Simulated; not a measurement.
Values are calculated unless marked as measured or tabulated.
Species: Pa XXIV. Configuration: [Xe] 4f14. Level of theory: scalar-relativistic Kohn-Sham, BLYP, spin-polarised, spherical densities, finite nucleus; Fermi nuclear charge, rms radius 5.6995 fm (a radial shooting solver on a logarithmic mesh with Libxc functionals).

Radial electron density D(r) = 4 pi r^2 rho(r):

r (bohr)   D(r) (e/bohr)
0.0009349          19.04
0.001217           26.87
0.001585           37.29
0.002048           50.22
0.002666           66.47
0.003472           84.97
0.004521           103.9
0.005886           120.1
0.007665           129.7
0.009981           129.9
0.013              122.3
0.01692            115.4
0.02186            121.5
0.02846            145.8
0.03706            172.7
0.04826            174.2
0.06284            149.5
0.08183            140.9
0.1066             164.7
0.1387             161.7
0.1807             116.1
0.2334             105.3
0.3039             119.6
0.3957             87.76
0.5152             44.49
0.6709             25.08
0.8736             10.71
1.138              1.889
1.481             0.1029
1.929           0.001243

D(r) has 4 maxima, at r = 0.00878, 0.0428, 0.121, 0.299 bohr, and minima at 0.0176, 0.0761, 0.215 bohr, inside which lie 1.85, 10.84, 30.33 electrons.

The calculation behind this took 0.24 s (wall time) on one thread (processor not recorded).
